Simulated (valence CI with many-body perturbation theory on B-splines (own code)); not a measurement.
**E1 line list for Cm⁸⁹⁺**

Level of theory: relativistic CI+MBPT: five valence electrons over a frozen Dirac-Fock core [He], a basis of 9 s, 9 p, 8 d, 6 f, 3 g, 1 h functions for each j, with the one-electron correlation potential Σ1 (screened to all orders), the two-electron term Σ2, the three-electron term Σ3, Breit, model QED; selected single and double excitations, second order for the rest (own B-spline code, finite nucleus).

The last digits are not significant, and no measured levels were compared; by estimate large intervals hold to a few tenths of a per cent, small ones and those within an open d or f shell to about a per cent. Among the levels kept, up to 1400 cm⁻¹ of a level comes from second order outside the variational space, and about a tenth of that is noise between levels of different J, which matters for small intervals.

Lines 101 to 150 of 262 in falling wavelength, among levels below 178410 × 10³ cm⁻¹, chosen from the strongest by gf and those to the six lowest levels. Wavelengths and rates use the calculated energies. Electric multipoles are in the length gauge, E1 and E2 with the static RPA response of the core. Weak lines are less certain than strong ones. Lines between different terms over intervals too small for the method are left out, as are lines whose strength nearly cancels. The highest levels of a list are the least certain.

Levels are named by their leading jj configuration (3d3/2^4 stands for four electrons in 3d with j = 3/2), which in mixed levels can hold well under half, so a name can repeat and another be missing. Letters in brackets count levels of one name in rising energy.

```tsv
λ vac (nm)	Upper	Lower	A (s⁻¹)	log gf	Branch %
0.2240	(2s 2p1/2^2 2p3/2 3d3/2) J=3/2 [b]	(2s^2 2p1/2^2 3d3/2) J=3/2	1.98e+14	-0.23	22.3
0.2240	(2s 2p1/2^2 2p3/2 3d3/2) J=5/2 [b]	(2s^2 2p1/2^2 3d3/2) J=3/2	1.17e+14	-0.28	27.4
0.2239	(2s 2p3/2^4) J=1/2	(2s^2 2p3/2^3) J=3/2	2.99e+14	-0.35	98.9
0.2239	(2s 2p1/2^2 2p3/2 3p1/2) J=1/2	(2s^2 2p1/2^2 3p1/2) J=1/2	2.00e+14	-0.52	10.6
0.2239	(2s 2p1/2^2 2p3/2 3p1/2) J=3/2 [b]	(2s^2 2p1/2^2 3p1/2) J=1/2	1.97e+14	-0.23	15.8
0.2238	(2s 2p1/2^2 2p3/2 3s) J=1/2	(2s^2 2p1/2^2 3s) J=1/2	2.00e+14	-0.52	15.7
0.2233	(2s 2p1/2^2 2p3/2 3p3/2) J=3/2 [b]	(2s^2 2p1/2^2 3p3/2) J=3/2	1.85e+14	-0.26	26.1
0.2232	(2s 2p1/2^2 2p3/2 3d3/2) J=1/2 [b]	(2s^2 2p1/2^2 3d3/2) J=3/2	1.92e+14	-0.54	18.5
0.2232	(2s 2p1/2^2 2p3/2 3s) J=3/2 [b]	(2s^2 2p1/2^2 3s) J=1/2	1.84e+14	-0.26	28.5
0.2230	(2s 2p1/2^2 2p3/2 3p3/2) J=1/2 [b]	(2s^2 2p1/2^2 3p3/2) J=3/2	1.62e+14	-0.62	57.7
0.2224	(2s 2p1/2^2 2p3/2^2) J=1/2	(2s^2 2p1/2^2 2p3/2) J=3/2	1.55e+14	-0.64	99.9
0.2223	(2s 2p1/2^2 2p3/2^2) J=3/2	(2s^2 2p1/2^2 2p3/2) J=3/2	2.99e+14	-0.05	99.9
0.2213	(2s 2p1/2 2p3/2^3) J=3/2 [b]	(2s^2 2p1/2 2p3/2^2) J=5/2	2.46e+14	-0.14	69.7
0.2206	(2s 2p1/2 2p3/2^3) J=1/2	(2s^2 2p1/2 2p3/2^2) J=3/2	2.57e+14	-0.43	72.1
0.2205	(2s 2p1/2 2p3/2^3) J=3/2 [b]	(2s^2 2p1/2 2p3/2^2) J=3/2	1.30e+13	-1.42	3.7
0.2184	(2p1/2^2 2p3/2^3) J=3/2	(2s 2p1/2^2 2p3/2^2) J=5/2	7.84e+13	-0.65	17.8
0.2159	(2s^2 2p1/2^2 4d3/2) J=3/2	(2s^2 2p1/2^2 3p3/2) J=3/2	8.81e+13	-0.61	14.1
0.2105	(2s^2 2p1/2^2 4d5/2) J=5/2	(2s^2 2p1/2^2 3p3/2) J=3/2	4.54e+14	0.26	22.6
0.1847	(2s^2 2p1/2^2 4p1/2) J=1/2	(2s^2 2p1/2^2 3s) J=1/2	2.76e+14	-0.55	74.3
0.1722	(2s^2 2p1/2^2 4d3/2) J=3/2	(2s^2 2p1/2^2 3p1/2) J=1/2	3.19e+14	-0.25	51.1
0.1695	(2s^2 2p1/2^2 4p3/2) J=3/2	(2s^2 2p1/2^2 3s) J=1/2	9.90e+13	-0.77	63.3
0.1198	(2s 2p1/2 2p3/2^3) J=3/2 [a]	(2s^2 2p1/2^2 2p3/2) J=3/2	7.01e+10	-4.22	0.0
0.1181	(2s 2p1/2 2p3/2^3) J=1/2	(2s^2 2p1/2^2 2p3/2) J=3/2	3.20e+11	-3.87	0.1
0.1180	(2s 2p1/2 2p3/2^3) J=3/2 [b]	(2s^2 2p1/2^2 2p3/2) J=3/2	1.83e+11	-3.81	0.1
0.1176	(2s 2p3/2^4) J=1/2	(2s^2 2p1/2 2p3/2^2) J=3/2	4.22e+11	-3.76	0.1
0.1147	(2s^2 2p1/2^2 3p3/2) J=3/2	(2s 2p1/2^2 2p3/2^2) J=5/2	1.14e+11	-4.04	0.4
0.08787	(2s^2 2p1/2 2p3/2 3p1/2) J=3/2 [a]	(2s 2p1/2^2 2p3/2^2) J=1/2	1.50e+11	-4.16	1.4
0.08734	(2s^2 2p1/2 2p3/2 3p1/2) J=3/2 [b]	(2s 2p1/2^2 2p3/2^2) J=1/2	1.74e+12	-3.10	9.1
0.08691	(2s^2 2p1/2 2p3/2 3p1/2) J=3/2 [a]	(2s 2p1/2^2 2p3/2^2) J=5/2	1.18e+11	-4.27	1.1
0.08684	(2s^2 2p1/2 2p3/2 3p1/2) J=5/2	(2s 2p1/2^2 2p3/2^2) J=5/2	4.78e+11	-3.49	3.7
0.08639	(2s^2 2p1/2 2p3/2 3p1/2) J=3/2 [b]	(2s 2p1/2^2 2p3/2^2) J=5/2	2.24e+12	-3.00	11.7
0.08568	(2s 2p1/2^2 2p3/2 3s) J=3/2 [a]	(2s 2p1/2^2 2p3/2^2) J=1/2	3.01e+14	-0.88	28.0
0.08530	(2s^2 2p1/2 2p3/2 3s) J=3/2 [a]	(2s^2 2p1/2 2p3/2^2) J=1/2	1.88e+12	-3.09	0.3
0.08522	(2s^2 2p1/2 2p3/2 3s) J=1/2	(2s^2 2p1/2 2p3/2^2) J=1/2	3.09e+14	-1.17	25.3
0.08514	(2s^2 2p1/2 2p3/2 3s) J=3/2 [b]	(2s^2 2p1/2 2p3/2^2) J=1/2	3.07e+14	-0.87	26.4
0.08512	(2s 2p1/2^2 2p3/2 3s) J=1/2	(2s 2p1/2^2 2p3/2^2) J=3/2	7.60e+14	-0.78	59.5
0.08511	(2s 2p1/2^2 2p3/2 3s) J=1/2	(2s 2p1/2^2 2p3/2^2) J=1/2	3.17e+14	-1.16	24.8
0.08502	(2s 2p1/2^2 2p3/2 3s) J=3/2 [b]	(2s 2p1/2^2 2p3/2^2) J=3/2	4.02e+14	-0.76	62.3
0.08501	(2s 2p1/2^2 2p3/2 3s) J=5/2	(2s 2p1/2^2 2p3/2^2) J=5/2	4.32e+14	-0.55	93.6
0.08501	(2s 2p1/2^2 2p3/2 3s) J=3/2 [b]	(2s 2p1/2^2 2p3/2^2) J=1/2	2.08e+11	-4.05	0.0
0.08490	(2s^2 2p1/2^2 3s) J=1/2	(2s^2 2p1/2^2 2p3/2) J=3/2	9.11e+14	-0.71	100.0
0.08481	(2s^2 2p1/2 2p3/2 3s) J=3/2 [a]	(2s^2 2p1/2 2p3/2^2) J=5/2	7.88e+13	-1.47	14.4
0.08476	(2s 2p1/2^2 2p3/2 3s) J=3/2 [a]	(2s 2p1/2^2 2p3/2^2) J=5/2	6.86e+14	-0.53	63.8
0.08471	(2s^2 2p1/2 2p3/2 3s) J=5/2	(2s^2 2p1/2 2p3/2^2) J=5/2	4.31e+14	-0.56	70.3
0.08469	(2s^2 2p1/2 2p3/2 3s) J=3/2 [a]	(2s^2 2p1/2 2p3/2^2) J=3/2	3.88e+14	-0.78	71.2
0.08464	(2s^2 2p1/2 2p3/2 3s) J=3/2 [b]	(2s^2 2p1/2 2p3/2^2) J=5/2	6.59e+14	-0.55	56.6
0.08461	(2s^2 2p1/2 2p3/2 3s) J=1/2	(2s^2 2p1/2 2p3/2^2) J=3/2	7.65e+14	-0.78	62.5
0.08459	(2s^2 2p1/2 2p3/2 3s) J=5/2	(2s^2 2p1/2 2p3/2^2) J=3/2	3.06e+13	-1.71	5.0
0.08453	(2s^2 2p1/2 2p3/2 3s) J=3/2 [b]	(2s^2 2p1/2 2p3/2^2) J=3/2	1.08e+14	-1.33	9.3
0.08411	(2s 2p1/2^2 2p3/2 3s) J=3/2 [b]	(2s 2p1/2^2 2p3/2^2) J=5/2	5.83e+13	-1.61	9.0
```

(1) How does gf follow from A for the line at 0.08522 nm?

## Answers

(1) gf = 1.4992 × (2J+1)_upper × A / σ², with σ = 117349582 cm⁻¹ and 2J+1 = 2: gf = 0.0674.

The calculation behind this took 2.7 min (wall time) on one thread of AMD EPYC 7R43 (Zen 3). The host was shared with other jobs, which can slow a run.
